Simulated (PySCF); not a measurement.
**A survey of ³¹P NMR shifts**

[PySCF: shieldings: GIAO PBE0/pcSseg-1; structure optimised with GFN2-xTB; rapidly exchanging positions averaged; non-relativistic Hamiltonian; one conformer; no solvent model]

Shieldings were converted by a linear fit to measured shifts: ³¹P: δ = 270.09 − 0.828σ (rms 18.1 ppm, 64 shifts vs H3PO4, solution or neat liquid). A few per cent of atoms miss by over 2 rms, more outside the fitted compound classes.

Question: Give the ³¹P shifts of `C#CCC[Si@H](P)[SiH2]Cl`, `C#C[C@@H](C)[Si@@H](Cl)[SiH2]P`, `C[SiH2][C@@]1(Cl)C=C[Si@@H]1P`, `C[C@@H](Cl)[Si@H](P)C#C[SiH3]`, `C[SiH2][C@@]1(Cl)C=C[Si@H]1P`, `C=C1[C@@H](Cl)[SiH2]C[Si@@H]1P`, `C=C/C(=C\[SiH3])[Si@H](P)Cl`, `P[Si@@H]1CC(Cl)=CC[SiH2]1`, `C=C/C(=C/[SiH3])[Si@H](P)Cl`, `C=C1[C@@H](Cl)[SiH2]C[Si@H]1P`.

Answer: 
| compound | environment | δ (ppm) |
| --- | --- | --- |
| C#CCC[Si@H](P)[SiH2]Cl | phosphorus bonded to Si, 2 H | -246.4 |
| C#C[C@@H](C)[Si@@H](Cl)[SiH2]P | phosphorus bonded to Si, 2 H | -259.9 |
| C[SiH2][C@@]1(Cl)C=C[Si@@H]1P | phosphorus bonded to Si, 2 H | -234.6 |
| C[C@@H](Cl)[Si@H](P)C#C[SiH3] | phosphorus bonded to Si, 2 H | -240.7 |
| C[SiH2][C@@]1(Cl)C=C[Si@H]1P | phosphorus bonded to Si, 2 H | -238.2 |
| C=C1[C@@H](Cl)[SiH2]C[Si@@H]1P | phosphorus bonded to Si, 2 H | -247.3 |
| C=C/C(=C\[SiH3])[Si@H](P)Cl | phosphorus bonded to Si, 2 H | -234.4 |
| P[Si@@H]1CC(Cl)=CC[SiH2]1 | phosphorus bonded to Si, 2 H | -244.2 |
| C=C/C(=C/[SiH3])[Si@H](P)Cl | phosphorus bonded to Si, 2 H | -222.0 |
| C=C1[C@@H](Cl)[SiH2]C[Si@H]1P | phosphorus bonded to Si, 2 H | -224.8 |

Timing: 10 timed runs behind this (PBE0/pcSseg-1 NMR shielding; inputs of 18 atoms) took 47 to 98 s of wall time each (median 50 s), on one thread of Arm Neoverse N1 or Arm Neoverse V1. The hosts were shared, so the times are rough.
